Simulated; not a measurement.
All-electron atom: No4+ in [Rn] 5f12.

Calculated with a radial shooting solver on a logarithmic mesh with Libxc functionals: scalar-relativistic Kohn-Sham, revPBE, spin-polarised, spherical densities, finite nucleus; open shells are filled with parallel spins first (spin-orbit coupling, left out, can overturn this in heavy ions); Fermi nuclear charge, rms radius 5.9 fm (estimated from 0.836 A^(1/3) + 0.57 fm).

Energy parts (eV):
total: -994274.86
kinetic: 1228742.68
electron-nucleus: -2567410.15
Hartree: 359916.62
exchange-correlation: -15524.01

Orbitals (lengths in bohr, moments of r in powers of bohr; <r^-3> diverges for s and p1/2; r(90%) holds 90 % of the orbital's charge):
orbital  occ.  eigenvalue (eV)       <r^4>  r(90%)  <r^-3>
1s down     1        -149991.1   1.106e-07  0.0218       -
1s up       1        -149991.1   1.106e-07  0.0218       -
2s up       1        -29264.14  0.00001432  0.0765       -
2s down     1        -29264.13  0.00001431  0.0765       -
2p up       3        -23306.36  0.00001473  0.0770   74710
2p down     3        -23306.35  0.00001473  0.0770   74710
3s up       1        -7658.768   0.0005037   0.186       -
3s down     1        -7658.434   0.0005037   0.186       -
3p up       3        -6042.486   0.0006588   0.199   18890
3p down     3        -6042.125   0.0006587   0.199   18890
3d up       5        -4858.836   0.0005178   0.188    1885
3d down     5        -4858.550   0.0005177   0.188    1885
4s up       1        -2097.453    0.009676   0.386       -
4s down     1        -2097.244    0.009676   0.386       -
4p up       3        -1571.824     0.01430   0.426    5242
4p down     3        -1571.656     0.01430   0.426    5241
4d up       5        -1120.652     0.01750   0.450   486.4
4d down     5        -1120.461     0.01749   0.450   486.3
4f up       7        -670.4066     0.01736   0.451   112.8
4f down     7        -670.0913     0.01735   0.451   112.8
5s up       1        -523.2506      0.1540   0.768       -
5s down     1        -522.2909      0.1537   0.767       -
5p up       3        -353.6742      0.2646   0.880    1377
5p down     3        -352.4672      0.2640   0.880    1380
5d up       5        -197.4449      0.4966    1.03   108.3
5d down     5        -196.0859      0.4966    1.03   108.6
6s up       1        -110.9238       3.383    1.67       -
6s down     1        -109.8394       3.425    1.67       -
6p up       3         -69.8584       8.252    2.09   229.6
6p down     3         -69.1206       8.415    2.10   226.2
5f up       7         -54.5531       2.374    1.52   14.58
5f down     5         -53.2595       2.456    1.53   14.50
6d up       0         -35.7261       35.24    3.03   10.63
6d down     0         -35.3902       36.25    3.05   10.37
7s up       0         -35.1660       84.13    3.72       -
7s down     0         -34.9788       85.45    3.74       -

The highest occupied level is 5f down at -53.259 eV. For comparison, the ionisation energy in NIST's Atomic Spectra Database is 60 eV (theoretical). In exact Kohn-Sham theory the highest level is minus the ionisation energy, but local and semilocal functionals leave it too shallow, through self-interaction and a potential that decays too fast; potentials with the right tail come closer. The electron density at the nucleus is 1.638e+07 e/bohr^3 (large components only). The spin density at the nucleus is -7.38 e/bohr^3 (1s 0.02, 2s -1.97, 3s -14.43, 4s 13.63, 5s -41.73, 6s 37.10). The density falls to 0.001 e/bohr^3 at r = 3.10 bohr. Spin moment in Bohr magnetons: 2. Summed over all electrons, <r^2> = 43.60 bohr^2, which gives a Langevin (diamagnetic) susceptibility term of -34.5 x 10^-6 cm^3/mol.

Timing: the run behind this needed 0.48 s of wall time on one thread (processor not recorded).
